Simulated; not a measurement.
The numbers below are computed, except where a source is named.
Problem. The mean radii <r> (bohr) of the occupied orbitals of an atom or ion are listed with their occupations. Code: a radial shooting solver on a logarithmic mesh with Libxc functionals. Model: Dirac Kohn-Sham, PBE, spin-unpolarised, spherical densities, finite nucleus; Fermi nuclear charge, rms radius of each element as measured or else 0.836 A^(1/3) + 0.57 fm.

orbital  occ.      <r>
1s1/2       2  0.01457
2s1/2       2  0.06046
2p1/2       2  0.04921
2p3/2       4  0.05889
3s1/2       2   0.1572
3p1/2       2   0.1480
3p3/2       4   0.1655
3d3/2       4   0.1430
3d5/2       6   0.1483
4s1/2       2   0.3431
4p1/2       2   0.3421
4p3/2       4   0.3772
4d3/2       4   0.3759
4d5/2       6   0.3866
4f5/2       6   0.3798
4f7/2       8   0.3851
5s1/2       2   0.7069
5p1/2       2   0.7323
5p3/2       4   0.7956
5d3/2       3   0.8624

Name the element and its charge. Open shells, if any, fill j = l - 1/2 first.

Solution. Z = 88, radium, charge +17: Ra17+ in [Xe] 4f14 5d3. The 1s radius gives Z: for a bare nucleus <r> = (2 gamma + 1)/(2Z) with gamma = sqrt(1 - (Z/c)^2), 0.01439 bohr for Z = 88, and screening makes it slightly larger (0.01457 here). The occupations add up to 71, and the charge is Z minus that.

Run time: the run behind this took 0.22 s of wall time on one thread (processor not recorded).
